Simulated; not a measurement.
Charge is removed step by step from the 7s down level of Lv, starting from [Rn] 5f14 6d10 7s(up 1, down 1) 7p4. All-electron calculation, scalar-relativistic Kohn-Sham, SCAN, spin-polarised, spherical densities, finite nucleus; open shells are filled with parallel spins first (spin-orbit coupling, left out, can overturn this in heavy ions); meta-GGA in the generalised Kohn-Sham scheme; Fermi nuclear charge, rms radius 6.12 fm (estimated from 0.836 A^(1/3) + 0.57 fm). Program: a radial shooting solver on a logarithmic mesh with Libxc functionals.

removed (e)  E - E(0) (eV)  eigenvalue (eV)
0                    0.000          -21.201
0.1                  2.164          -22.107
0.2                  4.419          -23.016
0.3                  6.765          -23.916
0.4                  9.199          -24.800
0.5                 11.722          -25.666
0.6                 14.329          -26.516
0.7                 17.021          -27.353
0.8                 19.796          -28.184
0.9                 22.656          -29.010

The mean slope of the eigenvalue, de/dn, is 8.68 eV per electron.

Timing: 10 timed runs behind this took 0.64 to 0.72 s of wall time each (median 0.67 s), on one thread (processor not recorded).
